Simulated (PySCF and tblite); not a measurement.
The numbers below are computed, except where a source is named.
4 constitutional isomers of C7H6O:

```json
{"isomer": "A", "SMILES": "[CH2:1]=[C:2]1[CH:3]=[CH:4][C:5]([CH:6]=[O:7])=[CH:8]1"}
{"isomer": "B", "SMILES": "[O:1]=[CH:2][c:3]1[cH:4][cH:5][cH:6][cH:7][cH:8]1"}
{"isomer": "C", "SMILES": "[O:1]=[CH:2][CH:3]=[C:4]1[CH:5]=[CH:6][CH:7]=[CH:8]1"}
{"isomer": "D", "SMILES": "[O:1]=[c:2]1[cH:3][cH:4][cH:5][cH:6][cH:7][cH:8]1"}
```

Protocol: conformer search, at most 6 conformers an isomer, GFN2-xTB geometries, energies B3LYP/def2-SVP (IEF-PCM, chloroform) (D3(BJ) added where defined), weights at 298.15 K with GFN2-xTB thermal terms. Programs: PySCF with density fitting and tblite.

(1) Rank the isomers by free energy at 298.15 K.

The search found a single conformer for at least one isomer; other rotamers may be missing.

Results:

(1) 
```json
{"isomer": "B", "ΔG (kcal/mol)": "0.0", "ΔE, lowest conformer": "0.0", "conformers": "1", "largest weight %": "100", "rms dipole (D)": "3.89"}
{"isomer": "D", "ΔG (kcal/mol)": "22.3", "ΔE, lowest conformer": "21.8", "conformers": "1", "largest weight %": "100", "rms dipole (D)": "5.53"}
{"isomer": "A", "ΔG (kcal/mol)": "34.1", "ΔE, lowest conformer": "35.8", "conformers": "2", "largest weight %": "94", "rms dipole (D)": "5.28"}
{"isomer": "C", "ΔG (kcal/mol)": "37.7", "ΔE, lowest conformer": "39.3", "conformers": "2", "largest weight %": "83", "rms dipole (D)": "3.54"}
```

The calculation behind this (14 atoms in its input) took 4 min of wall time on one thread of Arm Neoverse V1, with a peak memory of 0.94 GiB. The host was shared with other jobs.
